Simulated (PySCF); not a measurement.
C 1s core levels and what the atom is bonded to

Gas-phase molecules, one conformer each, relaxed by PBE0-D3(BJ)/def2-SVP with no frequency check. Core levels by delta-SCF with SCAN, pcX-2 on the ionised atom and pcseg-1 elsewhere, spin-free X2C; energies from the vacuum level.

The core-hole state of OC([SiH3])(Cl)[O][GeH3] is spin-contaminated (⟨S²⟩ 0.79 against 0.75 for a pure doublet), so that value and differences from it are less sure.

```
     structure (SMILES)              C bonded to  mean electronegativity of these (Pauling)  C 1s (eV)
   CC[As]([SiH3])[SiH3]         1 As + 1 C + 2 H                                       2.28     290.46
              [SiH3]CCl        1 Cl + 1 Si + 2 H                                       2.37          ?
      CNN([SiH3])[SiH3]                1 N + 3 H                                       2.41     291.55
  C[C](F)([SiH3])[GeH3]  1 C + 1 F + 1 Ge + 1 Si                                       2.61     292.00
      [SiH3]OC[O][GeH3]                2 O + 2 H                                       2.82     293.73
 CC(F)([SiH3])[O][GeH3]   1 C + 1 F + 1 O + 1 Si                                       2.97     293.67
OC([SiH3])(Cl)[O][GeH3]        1 Cl + 2 O + 1 Si                                       2.98     294.66
```

Question: Fit a straight line to the complete rows and predict the core level of C in [SiH3]CCl, bonded to 1 Cl + 1 Si + 2 H.

Answer: E = 278.595 + 5.258·χ (6 points, rms 0.35 eV, correlation 0.970). At 2.37 this gives 291.06 eV; the calculation itself gave 292.01 eV, so the fit is off by 0.95.

For scale, for [SiH3]CCl: hardware: 1 thread of Arm Neoverse N1 (aarch64), shared host; wall time 24 s, peak memory 0.42 GiB, launched as `OMP_NUM_THREADS=1 python cluster_run.py task.json out`.
